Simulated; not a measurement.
Problem. The mendelevium ion Md89+, [Ne] 3s2. Method: non-relativistic Kohn-Sham, PBE, spin-polarised, spherical densities, point nucleus; computed with a radial shooting solver on a logarithmic mesh with Libxc functionals. Every spin shell is full or empty, so the densities are truly spherical. Functionals are evaluated on that one density, not self-consistently. Rank these orbital-free kinetic functionals by their error against the exact value of the orbitals, and give that value: Thomas-Fermi, von Weizsacker, TF + vW, TF + vW/9, TF + vW/5, LC94, APBEK, revAPBEK, Perdew 92, Pearson, LKT, PG1, DePristo-Kress, Ernzerhof.

Solution. Exact: 20488.4 hartree. From best to worst, with 100 (|E| - |E exact|)/|E exact| (equal figures are ties): DePristo-Kress 0.00, Ernzerhof -0.05, LC94 +0.12, APBEK +0.21, revAPBEK +0.49, Perdew 92 -0.58, TF + vW/9 -0.59, Pearson -1.31, TF + vW/5 +4.09, Thomas-Fermi -6.44, PG1 +20.73, LKT +25.80, TF + vW +46.19, von Weizsacker -47.38.

The calculation behind this needed 0.16 s of wall time on one thread (processor not recorded).
